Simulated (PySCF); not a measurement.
A species of formula C6H4BrNO2 has this rotational fingerprint, computed with PBE0-D3(BJ)/def2-SVP geometry optimisation, gas phase (PySCF 2.14.0):

```
Rotational constants : A = 2130, B = 484.5, C = 394.7 MHz
Dipole components    : |μa| = 2.25 D, |μb| = 3.03 D, |μc| = 0.00 D
Inertial defect      : 0.00 u·Å²
κ                    : -0.90
```

Question: Which structure is it? (One computed conformer of each.)
A. `O=[N+]([O-])c1ccccc1Br`
B. `O=[N+]([O-])c1cc(Br)ccc1`
C. `O=[N+]([O-])c1ccc(Br)cc1`

Answer: B. It is O=[N+]([O-])c1cccc(Br)c1, an asymmetric top, point group Cs. The candidates at the same level (rigid rotor, commonest isotopes):

```tsv
SMILES	A (MHz)	B (MHz)	C (MHz)	μa (D)	μb (D)	μc (D)	Δ (u·Å²)	point group	rotor
O=[N+]([O-])c1ccc(Br)cc1	3989	378.4	345.6	3.13	0.00	0.00	0.00	C2v	near-prolate asymmetric top
O=[N+]([O-])c1cccc(Br)c1	2130	484.5	394.7	2.25	3.03	0.00	0.00	Cs	asymmetric top
O=[N+]([O-])c1ccccc1Br	1264	912.0	544.9	1.85	4.17	0.04	-26.63	C1	asymmetric top
```

`O=[N+]([O-])c1ccccc1Br` has B 88 % too high; `O=[N+]([O-])c1ccc(Br)cc1` has A 87 % too high. In the right answer the mirror of this Cs structure is the ab plane, so μc vanishes by symmetry. No structure here is proved a minimum.

Conformer computed: `[O:1]=[N+:2]([O-:3])[c:4]1[cH:5][cH:6][cH:7][c:8]([Br:9])[cH:10]1`: O1–N2–C4–C5 0°.

Timing: 3 timed runs behind this (PBE0-D3(BJ)/def2-SVP geometry optimisation; inputs of 14 atoms) took 3.1 to 5.1 min of wall time each, on one thread of Arm Neoverse V1 or Arm Neoverse V2. The hosts were shared, so the times are rough.
